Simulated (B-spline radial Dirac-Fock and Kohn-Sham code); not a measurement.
# The Mo-like isoelectronic sequence (42 electrons), Z = 94 to 110

Calculated with a radial B-spline solver, using multi-electron Dirac-Fock with separately optimised hole states, Breit and Lamb-shift corrections added in first order. Binding energies in eV, tabulated ground configurations ([Kr] 4d6 throughout). Electron correlation is not included.

```
  ion       2s    2p3/2       3s  outermost level  NIST ionisation energy
Pu⁵²⁺  25830.5  20773.1   8578.4      3097.6 (4d)                3072 ± 4
Am⁵³⁺  26617.5  21313.9   8861.9      3204.3 (4d)                3178 ± 5
Cm⁵⁴⁺  27424.5  21862.0   9152.1      3312.8 (4d)                3284 ± 5
Bk⁵⁵⁺  28249.9  22417.4   9448.7      3423.1 (4d)                3393 ± 5
Cf⁵⁶⁺  29094.9  22980.3   9752.1      3535.2 (4d)                3503 ± 5
Es⁵⁷⁺  29960.8  23550.6  10062.5      3649.1 (4d)                3616 ± 6
Fm⁵⁸⁺  30847.3  24128.2  10379.9      3764.8 (4d)                3730 ± 6
Md⁵⁹⁺  31756.2  24713.3  10704.8      3882.4 (4d)                3845 ± 7
No⁶⁰⁺        ?        ?        ?                ?                       ?
Lr⁶¹⁺  33641.6  25905.7  11377.1      4122.9 (4d)               4082 ± 12
Rf⁶²⁺  34620.5  26513.1  11725.2      4245.9 (4d)               4203 ± 15
Db⁶³⁺  35624.4  27127.9  12081.5      4370.8 (4d)               4326 ± 19
Sg⁶⁴⁺  36654.2  27750.2  12446.2      4497.4 (4d)               4450 ± 24
Bh⁶⁵⁺  37710.7  28379.9  12819.7      4625.9 (4d)               4580 ± 30
Hs⁶⁶⁺  38795.8  29017.2  13202.2      4756.3 (4d)               4700 ± 40
Mt⁶⁷⁺  39907.0  29662.0  13593.4      4888.4 (4d)               4830 ± 40
Ds⁶⁸⁺  41048.6  30314.3  13994.2      5022.5 (4d)               4960 ± 50
```

Problem. Fill in the row of No⁶⁰⁺.

Solution. 2s 32687.7, 2p3/2 25305.8, 3s 11037.2, outermost 4001.8 (4d), NIST 3962 ± 10 eV.

NIST's values are for the lowest levels; a dash marks a value that is missing or belongs to another shell. Their kind here: theoretical. Where a p, d or f shell is open in either ion the computed value averages over both j values and all terms, while the table refers to the lowest levels; that difference holds spin-orbit splitting (largest in heavy or highly charged ions), term energies where several electrons share open shells, and correlation, and it can reach 10 % or more.
